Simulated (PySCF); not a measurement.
Screening by computed properties: pick the candidate that meets the target.

Each SMILES stands for a single optimised conformer of the isolated species, non-relativistic unless stated. Electronic properties by PySCF.

Dipoles, sizes and rotational constants follow the conformer. The torsions of the flexible species, by atom-mapped SMILES:
- `[CH2:1]=[CH:2][CH2:3][P@:4]1(=[O:5])[C:6]([CH3:7])=[C:8]1[F:9]`: C1–C2–C3–P4 -104°, C2–C3–P4–O5 -177°
- `[SiH3:1][SiH2:2][PH:3][SiH2:4][c:5]1[cH:6][cH:7][cH:8][o:9]1`: Si1–Si2–P3–Si4 67°, Si2–P3–Si4–C5 30°, P3–Si4–C5–C6 114°
- `[CH2:1]=[CH:2][C@@H:3]([C@H:4]([CH3:5])[O:6][SiH3:7])[C:8]([F:9])([F:10])[F:11]`: C1–C2–C3–C4 -74°, C2–C3–C4–C5 -59°, C3–C4–O6–Si7 -128°, C2–C3–C8–F9 160°
- `[F:1][CH:2]([F:3])[CH:4]1[CH:5]=[CH:6][CH:7]=[CH:8]1`: F1–C2–C4–C5 -64°
- `[CH3:1][O:2][P:3](=[O:4])([O:5][CH3:6])[O:7][CH:8]1[CH2:9][CH2:10]1`: C1–O2–P3–O4 37°, O2–P3–O5–C6 166°, O2–P3–O7–C8 -84°, P3–O7–C8–C9 98°
- `[CH3:1][CH:2]([CH3:3])/[CH:4]=[C:5](/[C:6](=[O:7])[F:8])[C:9]([F:10])([F:11])[F:12]`: C1–C2–C4–C5 -125°, C4–C5–C6–O7 -178°, C4–C5–C9–F10 119°
- `[CH3:1][SiH:2]([CH3:3])/[CH:4]=[CH:5]\[C:6](=[O:7])[CH:8]([F:9])[F:10]`: C1–Si2–C4–C5 -173°, C4–C5–C6–O7 -1°, C5–C6–C8–F9 60°

The conformers of `CO[P@]1(=O)O[C@@H](C)[C@@H](C)O1` aren't listed.

(1) Wanted: smallest rotational constant below 0.8 GHz (GFN2-xTB) and dipole moment above 2.4 D (PBE0/pcSseg-1), at GFN2-xTB geometries. Which candidate meets both?
A. `COP(=O)(OC)OC1CC1`
B. `C=C[C@@H]([C@H](C)O[SiH3])C(F)(F)F`
C. `FC(F)C1C=CC=C1`
D. `[SiH3][SiH2]P[SiH2]c1ccco1`
E. `C=CC[P@]1(=O)C(C)=C1F`

(2) Wanted: HOMO energy between -7.9 eV and -7.7 eV (PBE0/pcSseg-1) and HOMO–LUMO gap above 7.3 eV (PBE0/pcSseg-1), at GFN2-xTB geometries. Which candidate meets both?
A. `C=CC[P@]1(=O)C(C)=C1F`
B. `CC(C)/C=C(/C(=O)F)C(F)(F)F`
C. `C[SiH](C)/C=C\C(=O)C(F)F`
D. `FC(F)C1C=CC=C1`
E. `CO[P@]1(=O)O[C@@H](C)[C@@H](C)O1`
F. `FC(F)([C@@H](C=C)[C@@H](O[SiH3])C)F`
G. `[SiH3][SiH2]P[SiH2]c1ccco1`

Answers

(1) B. Computed values:
```
                           species  smallest rotational constant  dipole moment
        [SiH3][SiH2]P[SiH2]c1ccco1                     0.483 GHz         2.31 D
C=C[C@@H]([C@H](C)O[SiH3])C(F)(F)F                     0.577 GHz         2.57 D
                 COP(=O)(OC)OC1CC1                     0.692 GHz         0.59 D
             C=CC[P@]1(=O)C(C)=C1F                     0.933 GHz         4.15 D
                    FC(F)C1C=CC=C1                     1.200 GHz         2.05 D
```

(2) F. Computed values:
```csv
species,HOMO energy,HOMO–LUMO gap
CC(C)/C=C(/C(=O)F)C(F)(F)F,-8.99 eV,6.73 eV
CO[P@]1(=O)O[C@@H](C)[C@@H](C)O1,-8.18 eV,9.30 eV
C[SiH](C)/C=C\C(=O)C(F)F,-7.95 eV,5.36 eV
FC(F)([C@@H](C=C)[C@@H](O[SiH3])C)F,-7.80 eV,7.55 eV
C=CC[P@]1(=O)C(C)=C1F,-7.59 eV,7.08 eV
FC(F)C1C=CC=C1,-6.88 eV,5.81 eV
[SiH3][SiH2]P[SiH2]c1ccco1,-6.68 eV,6.11 eV
```

Time and hardware: 8 timed runs behind this (PBE0/pcSseg-1 NMR shielding; inputs of 14 to 22 atoms) took 20 s to 2.9 min of wall time each (median 97 s), on one thread of various Arm Neoverse and Intel Xeon processors (where recorded). Some hosts were shared with other jobs, which can slow a run.
